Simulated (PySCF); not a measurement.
## Relaxation of singlet LrCl3

Computed with PySCF, PBE, basis Lr Stuttgart RSC 1997 with ECP60, Cl def2-SVP (scalar-relativistic core potentials, no spin–orbit coupling, density fitting). A (50,194) grid was used.

A hand-made trigonal pyramidal start, of C3v symmetry, held to at least that symmetry:

Coordinates in bohr (charge 0 multiplicity 1):
```
Lr    0.0000    0.0000   -0.6593
Cl    4.3382    0.0000    1.6473
Cl   -2.1691    3.7570    1.6473
Cl   -2.1691   -3.7570    1.6473
```

Optimiser trace:
```json
{"step": "0", "E − E(last) (kJ/mol)": "78.73", "largest gradient (Eh/bohr)": "0.06802"}
{"step": "1", "E − E(last) (kJ/mol)": "15.58", "largest gradient (Eh/bohr)": "0.02704"}
{"step": "2", "E − E(last) (kJ/mol)": "5.24", "largest gradient (Eh/bohr)": "0.00434"}
{"step": "3", "E − E(last) (kJ/mol)": "3.65", "largest gradient (Eh/bohr)": "0.00306"}
{"step": "4", "E − E(last) (kJ/mol)": "2.05", "largest gradient (Eh/bohr)": "0.00415"}
{"step": "5", "E − E(last) (kJ/mol)": "1.11", "largest gradient (Eh/bohr)": "0.00323"}
{"step": "6", "E − E(last) (kJ/mol)": "0.23", "largest gradient (Eh/bohr)": "0.00121"}
{"step": "7", "E − E(last) (kJ/mol)": "0.05", "largest gradient (Eh/bohr)": "0.00018"}
{"step": "8", "E − E(last) (kJ/mol)": "0.00", "largest gradient (Eh/bohr)": "0.00009"}
{"step": "9", "E − E(last) (kJ/mol)": "0.00", "largest gradient (Eh/bohr)": "0.00001"}
```

It ends at C3v with Lr–Cl 2.428 Å (×3); Cl–Lr–Cl 115.4° (×3) (after a last refinement on a finer grid). A frequency run shows a minimum.

Final geometry:
```xyz
4
charge 0 multiplicity 1, angstrom
Lr    0.0000    0.0000   -0.1872
Cl    2.3690    0.0000    0.3437
Cl   -1.1845    2.0516    0.3437
Cl   -1.1845   -2.0516    0.3437
```

Stability towards spin polarisation was not tested. With an element this heavy the missing spin–orbit coupling can shift these numbers.

The relaxation took roughly 3 core-minutes on a shared host.
